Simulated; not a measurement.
All-electron atom: the lawrencium ion Lr78+ in [Ar] 3d7. All-electron calculation, Dirac Kohn-Sham, PBE, spin-unpolarised, spherical densities, finite nucleus; open shells fill j = l - 1/2 first; Fermi nuclear charge, rms radius 5.95 fm (estimated from 0.836 A^(1/3) + 0.57 fm). Program: a radial shooting solver on a logarithmic mesh with Libxc functionals.

Unscreened Slater integrals over Kohn-Sham orbitals (cm^-1). Large and small components are both included. Empty in this configuration: 4s1/2.

integral           value
F0(3d5/2,3d5/2)  1706800
F2(3d5/2,3d5/2)   883420
F4(3d5/2,3d5/2)   571760
F0(3d5/2,3d3/2)  1746100
F2(3d5/2,3d3/2)   894220
G2(3d5/2,3d3/2)   857990
G4(3d5/2,3d3/2)   554750
F0(3d5/2,3p3/2)  1584600
F2(3d5/2,3p3/2)   752940
G1(3d5/2,3p3/2)   779440
G3(3d5/2,3p3/2)   526840
F0(3d5/2,3p1/2)  1723900
G3(3d5/2,3p1/2)   623280
F0(3d5/2,4s1/2)  1040600
G2(3d5/2,4s1/2)   107670
F0(3d3/2,3d3/2)  1789700
F2(3d3/2,3d3/2)   909960
F0(3d3/2,3p3/2)  1616100
F2(3d3/2,3p3/2)   747310
G1(3d3/2,3p3/2)   748070
G3(3d3/2,3p3/2)   505140
F0(3d3/2,3p1/2)  1766100
G1(3d3/2,3p1/2)   987540
F0(3d3/2,4s1/2)  1051200
G2(3d3/2,4s1/2)   104800
F0(3p3/2,3p3/2)  1516800
F2(3p3/2,3p3/2)   745580
F0(3p3/2,3p1/2)  1628700
G2(3p3/2,3p1/2)   714910
F0(3p3/2,4s1/2)  1018900
G1(3p3/2,4s1/2)   114430
F0(3p1/2,3p1/2)  1784700
F0(3p1/2,4s1/2)  1055800
G1(3p1/2,4s1/2)   111570
F0(4s1/2,4s1/2)   842310

Run time: the calculation behind this took 0.05 s (wall time) on one thread (processor not recorded).
